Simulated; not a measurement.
Values are calculated unless marked as measured or tabulated.
All-electron atom: Fl in [Rn] 5f14 6d10 7s2 7d2 (a chosen configuration; the ground configuration is not known). Code: a radial shooting solver on a logarithmic mesh with Libxc functionals. Model: scalar-relativistic Kohn-Sham, LDA (Slater exchange, VWN5 correlation), spin-unpolarised, spherical densities, point nucleus.

Radial electron density D(r) = 4 pi r^2 rho(r):

r (bohr),D(r) (e/bohr)
0.0008759,71.71
0.001236,96.15
0.001743,124.4
0.002458,152.9
0.003468,175.4
0.004931,183.7
0.006956,173.1
0.009811,154.2
0.01384,154.9
0.01952,195.3
0.02754,238.7
0.03884,220.7
0.05479,189.9
0.07729,231.2
0.109,214.7
0.1538,164.9
0.2169,186.6
0.3084,104.2
0.4351,79.11
0.6137,64.55
0.8657,33.22
1.221,19.14
1.723,8.863
2.43,2.588
3.427,0.4985
4.835,0.3245
6.819,0.2993
9.619,0.1321
13.57,0.02080
19.14,0.0008658

D(r) has 6 maxima, at r = 0.00481, 0.0298, 0.0878, 0.207, 0.475, 5.54 bohr, and minima at 0.0117, 0.0535, 0.150, 0.392, 4.39 bohr, inside which lie 1.77, 10.44, 30.26, 62.88, 112.32 electrons.

Time and hardware: the calculation behind this took 0.31 s on one thread (processor not recorded).
